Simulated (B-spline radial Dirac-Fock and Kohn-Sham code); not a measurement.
**Diagram lines of No**

System: the free nobelium atom, configuration [Rn] 5f14 6d2 (an excited configuration).

The run's input, task.json:

```json
{"items": [{
  "Z": 102,
  "q": 0,
  "cfg": [[1, 0, 2], [2, 0, 2], [2, 1, 6], [3, 0, 2], [3, 1, 6], [3, 2, 10], [4, 0, 2], [4, 1, 6], [4, 2, 10], [4, 3, 14], [5, 0, 2], [5, 1, 6], [5, 2, 10], [5, 3, 14], [6, 0, 2], [6, 1, 6], [6, 2, 2]],
  "A": 259,
  "rrms": 5.8989,
  "do": ["binding"]
}]}
```

Run with: `python xray_run.py task.json out`

These are calculated numbers from an atomic code on a B-spline grid; the model is Dirac-Fock (average of configuration) total-energy differences with a finite nucleus, the Breit interaction including its frequency dependence, and self-energy and vacuum-polarisation corrections. A line energy is the difference of two single-hole energies; the list is a selection of electric-dipole transitions between resolved j subshells. Electron correlation is not included.

```
 line  energy (keV)  wavelength (Å)
 K-N3       147.727        0.083928
 K-N2       147.305        0.084168
 K-M3       143.488        0.086407
 K-M2       141.961        0.087337
 K-L3       127.350        0.097357
 K-L2       120.944         0.10251
L1-O3        28.934         0.42851
L2-O4        28.089         0.44140
L1-N3        27.757         0.44667
L1-N2        27.336         0.45356
L2-N4        27.107         0.45738
L2-N1        26.153         0.47407
```
